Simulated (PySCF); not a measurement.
Calculated NMR parameters of C#C[Si@H](P)[Si](F)(F)F

| Quantity | Value |
| --- | --- |
| Formula | C2H4F3PSi2 |
| SMILES | C#C[Si@H](P)[Si](F)(F)F |
| InChI | InChI=1S/C2H4F3PSi2/c1-2-7(6)8(3,4)5/h1,7H,6H2/t7-/m1/s1 |
| Point group of the computed structure | C1 |
| Carbon signals | 2 |
| Proton signals | 3 |

Mapped SMILES: `[CH:1]#[C:2][Si@H:3]([PH2:4])[Si:5]([F:6])([F:7])[F:8]`; H(Xn) means a hydrogen on atom n.

- NMR shieldings at PBE0/pcSseg-1/GIAO
- structure optimised with GFN2-xTB
- run in PySCF
- isolated molecule, one conformer, equivalent nuclei averaged, non-relativistic Hamiltonian

References, each an isolated molecule treated in the same way: 1H (σref 31.72) and 13C (σref 186.93) and 29Si (σref 349.16) vs TMS; 19F (σref 170.95) against CFCl3; H3PO4 for 31P (σref 318.38).

| carbon | δC, type | δH (multiplicity) | HMBC from (2–3 bonds) | span of the C tensor (ppm) |
| --- | --- | --- | --- | --- |
| C1 | 110.2, CH | 2.28 (d) | H(Si3) | 247 |
| C2 | 82.8, C | – | H(Si3), H(C1), H(P4) | 288 |

Other nuclei:
| atoms | nucleus | environment | δ (ppm) | σ (ppm) |
| --- | --- | --- | --- | --- |
| H(Si3) | 1H | hydrogen on a silicon bonded to C, P, Si | 4.64 | 27.08 |
| H(P4) | 1H | hydrogen on a phosphorus bonded to Si | 1.71 | 30.01 |
| F6/F7/F8 | 19F | fluorine bonded to Si | -127.2 | 298.2 |
| P4 | 31P | phosphorus bonded to Si, 2 H | -276.7 | 595.1 |
| Si5 | 29Si | silicon bonded to 3 F, Si | -44.9 | 394.1 |
| Si3 | 29Si | silicon bonded to C, P, Si, H | -87.1 | 436.2 |

δC 110.2: terminal alkyne carbon. δC 82.8: alkyne carbon; sp carbons lie upfield of alkene carbons because the cylindrical π system leaves one tensor component strongly shielded. δH 4.64: hydrogen on a silicon bonded to C, P, Si. δH 2.28: hydrogen on a terminal alkyne carbon; it lies on the axis of the triple bond, in its shielding cone. δH 1.71: hydrogen on a phosphorus bonded to Si.

Splittings by 19F and 31P in the carbon and heteronuclear signals aren't shown, as no couplings were computed. Shifts are as computed. Against solution values, carbons near 30 ppm lie about +3 ppm off and those near 130 ppm about +5 ppm. Of 1211 compounds with measured shifts, 218 miss one by over three times the rms of a fit or turn the order of signals round; such compounds aren't used in these exercises. Unscaled 19F shifts against computed CFCl3 carry errors that often reach 10 to 50 ppm. Experimental scales use liquid or dissolved standards, which lie at an offset from isolated H3PO4. No couplings were computed; multiplicities are counted from neighbouring protons, with m where these are inequivalent, close in shift, in a saturated or five-membered ring or joined by F or P, and br s for small geminal =CH2 splittings.

Timing: the PBE0/pcSseg-1 NMR shielding run behind this (12 atoms in its input) took 44 s on one thread of Arm Neoverse N1, with a peak memory of 0.81 GiB. The host was shared with other jobs, which can slow a run.
